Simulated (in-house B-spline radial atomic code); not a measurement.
**Lr8+: [Rn] 5f9**

Method: Dirac-Kohn-Sham PBE0, spherical fractional occupations, Fermi nucleus of rms radius 5.94651 fm. Calculated with a B-spline radial code for spherical atoms.

Screening seen three ways: the hydrogenic charge with the same mean radius, Z_r = [3n² - l(l+1)]/(2<r>), the one with the same energy, Z_e = n√(-2ε), and Slater's rules. Values are occupation-weighted means over j. An effective charge above Z reflects the relativistic contraction of the inner shells.

```csv
shell,electrons,ε (eV),<r> (bohr),Z_r,Z_e,Slater
1s,2,-153620,0.01143,131.19,106.26,102.70
2s,2,-30174,0.04704,127.55,94.19,98.85
2p,6,-24701,0.04524,110.52,85.22,98.85
3s,2,-8006.7,0.1233,109.46,72.78,91.75
3p,6,-6493.4,0.129,96.89,65.54,91.75
3d,10,-5097.1,0.1202,87.38,58.07,81.85
4s,2,-2280.6,0.2655,90.39,51.79,75.25
4p,6,-1778.3,0.2883,79.79,45.73,75.25
4d,10,-1262.4,0.301,69.76,38.53,63.85
4f,14,-797.7,0.2899,62.10,30.63,52.45
5s,2,-640.96,0.5352,70.06,34.32,45.35
5p,6,-474.14,0.6017,60.67,29.52,45.35
5d,10,-294.99,0.6917,49.87,23.28,31.85
6s,2,-192,1.102,48.99,22.54,17.60
6p,6,-144.05,1.294,40.95,19.52,17.60
5f,9,-137.16,0.8675,36.31,15.88,22.20
```

The least bound orbital is 6p3/2 at -135.3 eV, and it is also the most diffuse (<r> = 1.352 bohr).

Spin-orbit splittings of the orbital energies (j = l + 1/2 above j = l - 1/2 when positive): 2p 6831 eV, 3p 1623 eV, 3d 303.7 eV, 4p 448 eV, 4d 78.18 eV, 4f 22.04 eV, 5p 120.1 eV, 5d 18.11 eV, 6p 26.15 eV, 5f 3.304 eV.

For the 1s electron the small component carries 16.7 % of the norm, the zero-frequency Breit interaction raises the level by 766.7 eV, self-energy by 565.6 eV, and vacuum polarisation lowers it by 169.3 eV.

Caution: exact exchange at fractional occupations of open shells leaves self-interaction of up to several eV.

Cost: the calculation behind this took 3.2 s of wall time on one thread (processor not recorded).
